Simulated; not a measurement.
The numbers below are computed, except where a source is named.
Lu, 71 electrons, occupied as [Xe] 4f14 5d1 6s2. Level of theory: Dirac Kohn-Sham, BLYP, spin-unpolarised, spherical densities, finite nucleus; open shells fill j = l - 1/2 first; Fermi nuclear charge, rms radius 5.37 fm (a radial shooting solver on a logarithmic mesh with Libxc functionals).

Unscreened Slater integrals over Kohn-Sham orbitals (cm^-1). Large and small components are both included. Empty in this configuration: 5d5/2.

integral          value
F0(5d3/2,5d3/2)   71458
F2(5d3/2,5d3/2)   33609
F0(5d3/2,6s1/2)   59850
G2(5d3/2,6s1/2)   21730
F0(5d3/2,4f7/2)   98755
F2(5d3/2,4f7/2)   19392
G3(5d3/2,4f7/2)  7104.3
G5(5d3/2,4f7/2)  5271.2
F0(5d3/2,4f5/2)   98930
F2(5d3/2,4f5/2)   18979
G1(5d3/2,4f5/2)  8902.0
G3(5d3/2,4f5/2)  6768.8
F0(5d3/2,5d5/2)   69219
F2(5d3/2,5d5/2)   32367
G2(5d3/2,5d5/2)   32334
G4(5d3/2,5d5/2)   20326
F0(6s1/2,6s1/2)   54368
F0(6s1/2,4f7/2)   71652
G3(6s1/2,4f7/2)  2155.1
F0(6s1/2,4f5/2)   71727
G3(6s1/2,4f5/2)  2070.5
F0(6s1/2,5d5/2)   58585
G2(6s1/2,5d5/2)   22335
F0(4f7/2,4f7/2)  281970
F2(4f7/2,4f7/2)  131580
F4(4f7/2,4f7/2)   82112
F6(4f7/2,4f7/2)   58953
F0(4f7/2,4f5/2)  284830
F2(4f7/2,4f5/2)  133090
F4(4f7/2,4f5/2)   83088
G2(4f7/2,4f5/2)  132670
G4(4f7/2,4f5/2)   82840
G6(4f7/2,4f5/2)   59488
F0(4f7/2,5d5/2)   93647
F2(4f7/2,5d5/2)   17400
F4(4f7/2,5d5/2)  7864.6
G1(4f7/2,5d5/2)  8211.2
G3(4f7/2,5d5/2)  6191.0
G5(4f7/2,5d5/2)  4600.8
F0(4f5/2,4f5/2)  287750
F2(4f5/2,4f5/2)  134670
F4(4f5/2,4f5/2)   84109
F0(4f5/2,5d5/2)   93800
F2(4f5/2,5d5/2)   17015
F4(4f5/2,5d5/2)  7609.4
G1(4f5/2,5d5/2)  7682.7
G3(4f5/2,5d5/2)  5880.8
G5(4f5/2,5d5/2)  4390.0
F0(5d5/2,5d5/2)   67144
F2(5d5/2,5d5/2)   31299
F4(5d5/2,5d5/2)   19638

The run behind this needed 0.22 s on one thread (processor not recorded).
